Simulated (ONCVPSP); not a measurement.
## Hardness and transferability of assorted potentials

Generated with ld1.x 7.5 (TM, RRKJ, ultrasoft, PAW), atompaw 4.2 or ONCVPSP 4.0.1. The cutoff is in Ry: for ld1.x and atompaw files where the sum of valence levels is converged to 10 mRy in a Bessel basis, for ONCV files where the hardest occupied wave has 1 mHa per electron of residual kinetic energy. The error is the largest all-electron minus pseudo excitation energy over each file’s own four to seven test configurations (ionisations up to +4, promotions, holes and added fractions of an electron), all of which were solved. The labels leave out finer settings (local radius, basis sizes, second energies), which also bear on the numbers. Spin-polarised tests are not counted. The rows are a selection from randomly drawn settings: files with unsolved tests, undetermined cutoffs or missed reference levels are left out.

A true bound ghost makes a file unfit for plane-wave use even where its test errors are small: the radial tests pick states by their node count and pass the ghost by.

| element | potential | cutoff (Ry) | largest error (meV) | bound ghosts |
| --- | --- | --- | --- | --- |
| N | ONCV, LDA (Perdew-Wang 92), scalar-relativistic, rc 0.80/2.05/1.80 (spd), local smoothed, core correction yes, reference 2s2 2p1.5, qcut 7.6/8/5.1, projectors 2/1/2 | 60 | +1260 | d |
| Mn | ONCV, PBE, scalar-relativistic, rc 1.25/1.80/1.55 (spd), local smoothed, core correction yes, reference 3s2 3p6 3d5 4s1 4p1, qcut 9.2/7.4/10.9, projectors 2/2/2 | 86 | +16 | none |
| Ru | ONCV, PBE, non-relativistic, rc 1.25/1.30/1.55 (spd), local smoothed, core correction yes, reference 4s2 4p6 4d5, qcut 7.4/5.7/5.9, projectors 3/1/2 | 90 | +44 | none |
| Ru | ONCV, LDA (Perdew-Wang 92), non-relativistic, rc 1.95/1.60/1.40 (spd), local smoothed, core correction yes, reference 4s2 4p6 4d7 5s1, qcut 8.1/7.9/7.7, projectors 2/2/3 | 49 | +6.3 | none |
| Rh | ONCV, LDA (Perdew-Wang 92), scalar-relativistic, rc 2.60/1.75/1.85 (spd), local smoothed, core correction yes, reference 4p6 4d8 5s1, qcut 2.7/9.6/7.2, projectors 2/2/2 | 43 | +14 | none |
| Ra | ONCV, Wu-Cohen, scalar-relativistic, rc 2.95/2.60/3.10 (spd), local smoothed, core correction yes, reference 6s2 6p6 7s2, qcut 4.9/4.8/2.8, projectors 3/3/2 | 15 | -6.4 | none |
| Th | ONCV, PBE, scalar-relativistic, rc 3.64/2.96/4.94/4.94 (spdf), local smoothed, core correction yes, reference 6s2 6p6 6d2 7s2, qcut 3.9/6.2/3.5/2.9, projectors 2/2/2/1 | 18 | -61 | none |

**Question.** Fill in the row for Be: ONCV, BLYP, scalar-relativistic, rc 1.10/5.18 (sp), local smoothed, core correction no, reference 1s2 2s1 2p1, qcut 11.8/3.9, projectors 2/2.

**Answer.** cutoff 100 Ry, largest error +362 meV, bound ghosts: none.

Timing: 8 timed runs behind this took 2.3 to 7.8 s of wall time each (median 4.5 s), on one thread (processor not recorded).
